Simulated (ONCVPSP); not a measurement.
**Before and after: ONCV potential for americium (Am)**

```json
{
  "Element": "Am",
  "Generator": "ONCVPSP 4.0.1",
  "Type": "optimised norm-conserving Vanderbilt (ONCV)",
  "Functional": "PBE",
  "Relativity": "scalar-relativistic",
  "Frozen core": "[Xe] 4f14 5d10",
  "Valence charge": "17",
  "Reference configuration": "5f7 6s2 6p6 7s1.5 (charge +0.5)",
  "Partial waves": "6s+7s: rc 2.45 bohr, ncon 4, nbas 7, qcut 5.5 1/bohr, 2 projectors; 6p: rc 1.65 bohr, ncon 3, nbas 7, qcut 4.6 1/bohr, 1 projector; d scattering state at 0.08 Ha: rc 2.25 bohr, ncon 4, nbas 7, qcut 4.2 1/bohr, 2 projectors, debl 3.8 Ha; 5f: rc 1.65 bohr, ncon 5, nbas 10, qcut 12.2 1/bohr, 2 projectors, debl 0.8 Ha",
  "Local potential": "polynomial inside 1.15 bohr (lpopt 5, dvloc0 0 Ha)",
  "Core correction": "Teter function, fcfact 1.75, rcfact 1.2"
}
```

In the d channel the program set the typed energies aside and used 0.050, 3.850 Ha.

Change: s: qcut 4.7; p: qcut 3.9; d: qcut 3.6; f: qcut 10.3.

Cutoffs: the cutoffs (Ha) at which the residual kinetic energy of the hardest occupied pseudo-wave falls to 1 and 0.1 mHa per electron; they do not see the model core or the augmentation charge, which bear on the density cutoff. Errors are all-electron minus pseudo energies relative to the spin-unpolarised reference configuration.

Problem. How do hardness, ghosts and transferability respond?

Solution. The potential gets harder (51 Ha and 73 Ha → 54 Ha and 86 Ha); both files keep a bound ghost (p, s); the errors of the 3 common tests hardly move.

| quantity | base | changed |
| --- | --- | --- |
| cutoff, loose | 51 Ha | 54 Ha |
| cutoff, tight | 73 Ha | 86 Ha |
| loose cutoff by channel | s 9.4 Ha, p 34 Ha, f 51 Ha | s 7.7 Ha, p 54 Ha, f 44 Ha |
| bound ghosts | s, p | s, p |
| GHOST(+) flags under 300 eV | d at 121.1 eV | d at 121.3 eV |
| tests with a reliable result | 3 of 4 | 3 of 4 |
| error for 5f7 6s2 6p6 7s2, meV [ΔE -2.55 eV] | +1.8 | +1.8 |
| error for 5f7 6s2 6p6 7s1, meV [ΔE 3.84 eV] | -3.0 | -3.0 |
| error for 5f7 6s2 6p6 7s0, meV [ΔE 15.72 eV] | -10 | -10 |
| s: phases at 2.48 bohr within 0.05 rad from the reference energy up to (Ha; the scan ends near 5) | 3.8 | 3.5 |
| p: phases at 1.67 bohr within 0.05 rad from the reference energy up to (Ha; the scan ends near 5) | 3.4 | 3.3 |
| d: phases at 2.28 bohr within 0.05 rad from the reference energy up to (Ha; the scan ends near 5) | 4.4 | 4.4 |
| f: phases at 1.67 bohr within 0.05 rad from the reference energy up to (Ha; the scan ends near 5) | to the end of the scan | to the end of the scan |
| rms error of d²Exc/dni dnj with the model core, mHa | 3.28 | 3.29 |

 A true bound ghost makes a file unfit for plane-wave use even where its test errors are small: the radial tests pick states by their node count and pass the ghost by.

The phases are scanned on a grid, which can step over a narrow ghost, so a range of agreement may be shorter than given.

Cost: two timed runs behind this took 5.5 s of wall time each, on one thread (processor not recorded).
